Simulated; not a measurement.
The numbers below are computed, except where a source is named.
Problem. Valence configurations of the rutherfordium ion Rf+ (all share [Rn]). Code: a radial shooting solver on a logarithmic mesh with Libxc functionals. Model: non-relativistic Kohn-Sham, PBE, spin-polarised, spherical densities, point nucleus; open shells are filled with parallel spins first (spin-orbit coupling, left out, can overturn this in heavy ions); relativity is left out, which matters for an element this heavy. Order these by energy: 5f13 6d1.5 7s1.5 7p1; 5f12.5 6d1.5 7s2 7p1; 5f14 6d2 7s1; 5f13.5 6d1.5 7s2; 5f13 6d1 7s2 7p1; 5f14 6d1 7s1.5 7p0.5; 5f13 6d2 7s2; 5f14 6d1 7s2; 5f14 7s2 7p1; 5f14 6d1 7s1 7p1.

Solution. From the lowest, in eV above it: 5f14 6d2 7s1 0.000; 5f14 6d1 7s2 2.585; 5f14 6d1 7s1.5 7p0.5 4.013; 5f14 6d1 7s1 7p1 5.178; 5f14 7s2 7p1 8.859; 5f13.5 6d1.5 7s2 16.247; 5f13 6d2 7s2 30.906; 5f13 6d1.5 7s1.5 7p1 36.038; 5f13 6d1 7s2 7p1 38.714; 5f12.5 6d1.5 7s2 7p1 55.118. NIST lists [Rn] 5f14 6d1 7s2 as the ground configuration; this level of theory puts 5f14 6d2 7s1 lower, by 2.585 eV. The energies are those of spherical high-spin densities, not of single terms. Relativity is left out, which favours d and f over s occupation in heavy atoms.

Cost: 10 timed runs behind this took 0.26 to 0.3 s of wall time each (median 0.29 s), on one thread (processor not recorded).
